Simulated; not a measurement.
Reactions of ClH$_{6}$NSi$_{2}$ (`N[SiH]([SiH3])Cl`).

Isolated molecules relaxed with PBE0-D4/def2-TZVP; ΔE leaves out vibrations. CCSD(T)/CBS adds triple-zeta CCSD(T) − MP2 to the extrapolated MP2 energy (def2 sets, frozen cores). This one scheme is used for every species, atoms too. Functionals use def2-TZVPP. Open shells (•) are unrestricted, without spin–orbit coupling. One conformer a species, not always the lowest.

| reaction | CCSD(T)/CBS(def2) (kJ/mol) |
| --- | --- |
| `N[SiH]([SiH3])Cl` + H• → `N[Si]([SiH3])Cl`• + H₂ | ? |
| `N[SiH]([SiH3])Cl` + silanol → `O[SiH2][SiH]([SiH3])Cl` + NH₃ | 59 |
| `N[SiH]([SiH3])Cl` + `[AlH3]` → `N[SiH]([AlH2])[SiH3]` + HCl | 116 |
| `N[SiH]([SiH3])Cl` + CH₃OH → `CO[SiH](N)Cl` + SiH₄ | -116 |
| `N[SiH]([SiH3])Cl` + HCl → `N[SiH](Cl)Cl` + SiH₄ | ? |
| `N[SiH]([SiH3])Cl` + `C[S][Al]([Cl])[Cl]` → `CS[SiH](N)[SiH3]` + aluminium trichloride | -4 |

Problem. Fill in the missing values. (Best estimate.)

Solution. The program gave: `N[SiH]([SiH3])Cl` + H• → `N[Si]([SiH3])Cl`• + H₂: -62.1 kJ/mol; `N[SiH]([SiH3])Cl` + HCl → `N[SiH](Cl)Cl` + SiH₄: -105.4 kJ/mol.

Largest T1 diagnostic: 0.015, for `N[Si]([SiH3])Cl`•.

Wall times of runs on species here: PBE0-D4/def2-TZVP vibrational analysis (13 runs), 0.15 s to 4.3 min each. They ran on 2 to 4 threads of various AMD EPYC, Arm Neoverse and Intel Xeon processors (where recorded). Some shared hosts; development build.
